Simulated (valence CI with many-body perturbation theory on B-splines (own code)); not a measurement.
Cn XLVIII: input, log and results

Computed by valence CI with perturbative core correlation (CI+MBPT): five valence electrons over a frozen Dirac-Fock core [Kr] 4d10 4f14, radial functions for each j: 9 s, 9 p, 8 d, 6 f, 3 g, 1 h, with the one-electron correlation potential Σ1 (screened to all orders), the two-electron term Σ2, the three-electron term Σ3, Breit, model QED; selected single and double excitations, second order for the rest (own B-spline code, finite nucleus).

Command, and the settings that its task file holds:

```sh
python run_cv.py task.json out
```

```
atom Cn  Z=112  mass_number=285  rms_radius_fm=6.0716
core [Kr] 4d10 4f14
valence 5s2 5p3
avg = 1
basis = M
breit = 1
cap = 40000
capref = 1200
cscale = 1
de = 0.0
dress = 0
eps = 2e-08
h = 0.27
hh = 1
l2 = 3
lcore = 6
maxit = 60
n2 = 5
natural = 1
nlev = 45
nno = [5, 5, 5, 4, 2, 1]
nroot = 26
nsp = [4, 4, 3, 2, 1, 0]
pt2 = 1
qed = 1
rpa = 1
s1 = 1
s2 = 1
s3 = 1
screen = 1
tol = 2e-05
```

It took 2 min on 1 thread of Arm Neoverse V1, on a shared host.

Log. The first blocks belong to the next ion, which gives the ionisation energy. Fields: 2J, parity (1 odd), roots, reference size, generating configurations, candidates as configurations/state functions, variational space P, stored matrix elements, Davidson steps; e2 is the range of second-order energies in hartree. The first line gives the box (bohr), its intervals, the orbitals and the steps of their self-consistent field. Window is the range of levels sought, series limit the energy at which the first omitted orbital would enter, core excitation an estimate of the first excitation out of the core, left out the lowest levels not solved, and shifts from estimates the range by which levels moved from their first estimate, all in cm⁻¹.

```
rmax 3.9 intervals 57 orbitals 63 references ['5s2 5p3', '5s2 5p2 5d', '5s 5p4', '5s2 5p2 5f', '5s 5p3 5d'] scf 4 t 1.7
2J=0 par=0 roots 2 ref 16 generators 5 cand 7452/11763 P 1764/2480 nnz 0 it 5
2J=0 par=0 roots 2 ref 16 generators 8 cand 8016/13635 P 2234/3220 nnz 1.2e+06 it 4
   second order: generators 12 cand 14517/27693 e2 -0.00003 -0.00001
reference levels 680, estimated 27, window 3021823 1/cm; series limit 8529661, core excitation 3777279
2J=3 par=1 roots 3 ref 47 generators 6 cand 13659/113625 P 2035/7995 nnz 8.2e+06 it 5
2J=3 par=1 roots 3 ref 47 generators 15 cand 26235/269999 P 4319/19312 nnz 3.9e+07 it 5
   second order: generators 23 cand 36655/480797 e2 -0.00013 -0.00005
2J=3 par=0 roots 3 ref 104 generators 5 cand 14356/104728 P 1836/8000 nnz 6.2e+06 it 5
2J=3 par=0 roots 3 ref 104 generators 14 cand 30649/327087 P 5639/32258 nnz 8.7e+07 it 5
   second order: generators 23 cand 34324/416437 e2 -0.00014 -0.00005
2J=5 par=0 roots 3 ref 118 generators 4 cand 13878/125083 P 1725/7981 nnz 6.1e+06 it 4
2J=5 par=0 roots 3 ref 118 generators 17 cand 37055/486696 P 6012/39070 nnz 1.2e+08 it 5
   second order: generators 28 cand 40964/643562 e2 -0.00019 -0.00008
2J=5 par=1 roots 2 ref 44 generators 3 cand 12026/86771 P 1772/7994 nnz 6.9e+06 it 4
2J=5 par=1 roots 2 ref 44 generators 14 cand 35324/478404 P 4224/23574 nnz 5.4e+07 it 5
   second order: generators 24 cand 47049/779924 e2 -0.00014 -0.00012
2J=1 par=1 roots 1 ref 30 generators 2 cand 6871/27620 P 1872/6458 nnz 6.7e+06 it 5
2J=1 par=1 roots 1 ref 30 generators 8 cand 18775/101928 P 2637/9330 nnz 1.1e+07 it 5
   second order: generators 14 cand 32217/229136 e2 -0.00009 -0.00009
2J=1 par=0 roots 2 ref 62 generators 4 cand 13924/67818 P 2178/7987 nnz 6.2e+06 it 4
2J=1 par=0 roots 2 ref 62 generators 10 cand 25089/152278 P 5157/20868 nnz 3.6e+07 it 5
   second order: generators 17 cand 31249/207811 e2 -0.00011 -0.00009
left out: unestimated 4384634, estimated 3522554, shifts from estimates -140 to 48
operators 6.6
```

The Davidson iterations converged.

No measured spectrum was set against this ion. As an estimate, large intervals hold to a few tenths of a per cent, small ones and those within an open d or f shell to about a per cent. The list stops below the first excitations out of the core. The start configuration was taken from a lighter ion of the sequence.

```yaml
Valence_energy: -430.9507 hartree
Ionisation_energy: 1982.1 eV
Reference_configurations_for_the_orbitals: 5s2 5p3, 5s2 5p2 5d, 5s 5p4, 5s2 5p2 5f, 5s 5p3 5d
Radial_orbitals: 63
Box_radius: 3.926 bohr
Largest_variational_space: 39070
Lowest_levels: (5s^2 5p1/2^2 5p3/2) J=3/2 0, (5s^2 5p1/2^2 5d3/2) J=3/2 1369800, (5s^2 5p1/2^2 5d5/2) J=5/2 1781300, (5s^2 5p1/2 5p3/2^2) J=3/2 2120600, (5s^2 5p1/2 5p3/2^2) J=5/2 2155500, (5s^2 5p1/2 5p3/2^2) J=1/2 2205300 cm⁻¹
```

Levels are named by their leading jj configuration (3d3/2^4 stands for four electrons in 3d with j = 3/2), which in mixed levels can hold well under half, so a name can repeat and another be missing.
